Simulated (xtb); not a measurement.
CClF₃, triplet, at the geometry of the source list (a higher spin typed on purpose: for a closed-shell molecule this is an excited state).

The xtb input:
```
$ xtb mol.xyz --gfn 0 --uhf 2 --json

# file mol.xyz
5

F     -0.57610000    -0.63500000    -1.04370000
C     -0.07440000    -0.00180000     0.00350000
F     -0.57130000     1.22370000     0.02310000
F     -0.47540000    -0.62840000     1.09700000
Cl     1.69720000     0.04150000    -0.08000000
```

### Question
What does this run give for the total energy, partial charges in atom order?

### Answer

```
Property                                                                 Result
-----------------------------  ------------------------------------------------
total energy                                                        -17.7778 Eh
partial charges in atom order  F1 -0.24, C2 0.84, F3 -0.24, F4 -0.24, Cl5 -0.12
```
